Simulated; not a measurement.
The first iterations of a band of C2H4AlN (8 atoms, charge 0, multiplicity 1).

The calculation used RKS PBE-D4/def2-SVP.

```json
{
 "movable images": "9",
 "climbing image": "yes",
 "spring": "5.0 eV/Å²",
 "optimiser": "quadratic models (default)",
 "start path": "through a guess of the saddle point",
 "force threshold": "0.05 eV/Å",
 "iteration limit": "60",
 "end points": "relaxed"
}
```

Image 0:

```xyz
8
Properties=species:S:1:pos:R:3
C -0.217 2.096 0.371
C -0.075 0.794 0.137
N 0.055 -0.395 -0.077
Al 0.245 -2.149 -0.392
H -0.551 2.770 -0.430
H -0.003 2.507 1.369
H -0.093 -2.642 -1.865
H 0.732 -3.038 0.832
```

Image 10:

```xyz
8
Properties=species:S:1:pos:R:3
C -0.242 1.777 0.227
C -0.257 0.495 -0.064
N -0.103 -0.715 -0.359
Al 1.566 -2.083 -0.384
H 0.095 2.515 -0.521
H -0.586 2.144 1.207
H -0.936 -1.186 -0.756
H 0.555 -3.006 0.595
```

| iteration | highest image above the first end (eV) | largest band force component (eV/Å) |
| --- | --- | --- |
| 1 | 10.241 | 28.143 |
| 2 | 3.442 | 10.572 |
| 3 | 2.974 | 6.446 |
| 4 | 2.712 | 2.273 |
| 5 | 2.569 | 1.408 |
| 6 | 2.475 | 2.783 |
| 7 | 2.432 | 0.662 |

Problem. Does the band converge within its limit, and where does its top end?

Solution. It converged. It ended after 21 iterations with the highest image 2.618 eV above the first end. A vibrational analysis at the climbing image gives one clearly imaginary mode, 1218i cm⁻¹: a first-order saddle point. The orbitals stay closed-shell, which can raise the energy where a bond breaks towards radicals; this wasn't checked here.

The run took 10 min on 1 thread of Arm Neoverse N1, on a shared host, peak memory 0.12 GiB.
